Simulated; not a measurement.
Values are calculated unless marked as measured or tabulated.
Polarisability of the gallium ion Ga2+, [Ar] 3d10 4s1, at imaginary frequency. Code: a radial shooting solver on a logarithmic mesh with Libxc functionals. Model: scalar-relativistic Kohn-Sham, LDA (Slater exchange, Perdew-Wang correlation), spin-polarised, spherical densities, finite nucleus; open shells are filled with parallel spins first; Fermi nuclear charge, rms radius 3.9973 fm. Response by self-consistent Sternheimer equations with the Hartree and adiabatic LDA kernel, the relativistic mass of each level held fixed and spin-orbit coupling left out.

w (hartree),alpha1(iw) (bohr^3),alpha2(iw) (bohr^5)
0.00266,8.892,23.53
0.0143,8.879,23.52
0.0360,8.810,23.47
0.0697,8.593,23.29
0.118,8.093,22.87
0.186,7.186,21.96
0.280,5.892,20.27
0.413,4.451,17.51
0.605,3.164,13.71
0.892,2.170,9.480
1.35,1.446,5.744
2.12,0.9139,3.055
3.59,0.5113,1.399
6.94,0.2197,0.4986
17.5,0.05290,0.1003

Static values: alpha1 = 8.893 bohr^3 (1.318 angstrom^3; uncoupled 12.21), alpha2 = 23.53 bohr^5, alpha3 = 138.1 bohr^7. C6 = 27.40, C8 = 451.1, triple-dipole C9 = 163.3 atomic units. One-pole (London) frequency 4 C6 / (3 alpha1^2) = 0.462 hartree, against 0.993 for minus the highest occupied eigenvalue.

The run behind this took 0.79 s (wall time) on one thread (processor not recorded).
